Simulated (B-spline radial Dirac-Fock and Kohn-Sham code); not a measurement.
Level of theory: ΔSCF Dirac-Fock with Breit, self-energy and vacuum polarisation, finite nucleus, configuration average; a radial finite-basis atomic code. Electron correlation is not included.

Q: Identify the element and charge state from the binding energies below (tabulated ground configuration; the least bound level is included).

```csv
level,binding energy (eV)
M2,6003.8
M3,5121.5
N2,2064.9
N6,1170.9
N7,1159.6
O1,1017.5
"O2,3",906.2
```

A: U²⁹⁺: Z = 92 with 63 electrons, [Kr] 4d10 4f14 5s2 5p1.

Q: Identify the element and charge state from the binding energies below (tabulated ground configuration; the least bound level is included).

| level | binding energy (eV) |
| --- | --- |
| K | 57329.0 |
| L1 | 12438.8 |
| L2 | 12002.8 |
| M1 | 4885.9 |
| M2,3 | 4588.8 |

A: Dy⁵⁰⁺: Z = 66 with 16 electrons, [Ne] 3s2 3p4. The hydrogen-like estimate √(E/Ry) = 64.9 for the K level lies 1.1 below Z (screening lowers it, relativity raises it); the outermost level, at 4588.8 eV, points to the charge.

Q: Identify the element and charge state from the binding energies below (tabulated ground configuration; the least bound level is included).

| level | binding energy (eV) |
| --- | --- |
| L1 | 12122.8 |
| L3 | 10221.7 |
| M1 | 2842.0 |
| N2 | 514.0 |
| N3 | 446.2 |
| N7 | 46.94 |
| P1 | 14.08 |

A: W⁺: Z = 74 with 73 electrons, [Xe] 4f14 5d4 6s1.

Q: Identify the element and charge state from the binding energies below (tabulated ground configuration; the least bound level is included).

```csv
level,binding energy (eV)
K,2363.2
L1,361.4
"L2,3",314.3
```

A: P⁷⁺: Z = 15 with 8 electrons, [He] 2s2 2p4. The hydrogen-like estimate √(E/Ry) = 13.2 for the K level lies 1.8 below Z; the outermost level, at 314.3 eV, points to the charge.

Q: Identify the element and charge state from the binding energies below (tabulated ground configuration; the least bound level is included).

```csv
level,binding energy (eV)
1s,123043.5
2s,30263.4
2p,27271.1
```

A: Pa⁸⁴⁺: Z = 91 with 7 electrons, [He] 2s2 2p3. The hydrogen-like estimate √(E/Ry) = 95.1 for the K level lies 4.1 above Z (screening lowers it, relativity raises it); the outermost level, at 27271.1 eV, points to the charge.

Values without a named source are computed, but for edge energies of neutral atoms, which are taken from tables.
